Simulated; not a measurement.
Consider the ligand exchange at the Si–Se bond: `C[Se][SiH2][Se]C` + H₂S → `C[Se][SiH2]S` + `C[SeH]`.

Isolated molecules relaxed with PBE0-D4/def2-TZVP; ΔE leaves out vibrations. CCSD(T)/CBS is the MP2 limit (def2-TZVPP, def2-QZVPP) plus CCSD(T) − MP2 in def2-TZVPP, frozen cores. This one scheme is used for every species. For Se outer-core shells are correlated without core-valence functions, which leaves a few kJ/mol of doubt a bond. Scalar relativity is left out up to krypton. Each species was taken in one conformer, which may not be the lowest.

| species | CCSD(T)/CBS(def2) energy (Eh) |
| --- | --- |
| `C[Se][SiH2][Se]C` | -5171.46010 |
| H₂S | -398.97279 |
| `C[Se][SiH2]S` | -3129.27496 |
| `C[SeH]` | -2441.15625 |

Q: Work out ΔE.

A: ΔE = (-3129.27496) + (-2441.15625) − (-5171.46010) − (-398.97279) = 0.00168 Eh = +0.05 eV.

Largest T1 diagnostic among the species: 0.010.

The D4 term adds +0.05 eV with B3LYP and +0.03 eV with PBE0; it sums over pairs of atoms, weighted by their polarisabilities, and B3LYP, whose exchange is more repulsive, gets the larger term. In def2-TZVPP, CCSD(T) changes the Hartree–Fock value by +0.07 eV (the triples alone add +0.01 eV) and MP2 changes it by +0.09 eV.

B3LYP here is the variant with VWN-RPA as its local correlation; programs differ in this.

Wall-clock times of runs on species here: PBE0-D4/def2-TZVP relaxation (4 runs), 0.6 to 50 s each. They ran on 2 to 4 threads of AMD EPYC 7R13 or Arm Neoverse V1 (where recorded), plus one NVIDIA H100 GPU for one of the runs. Some shared hosts and GPUs; development build.
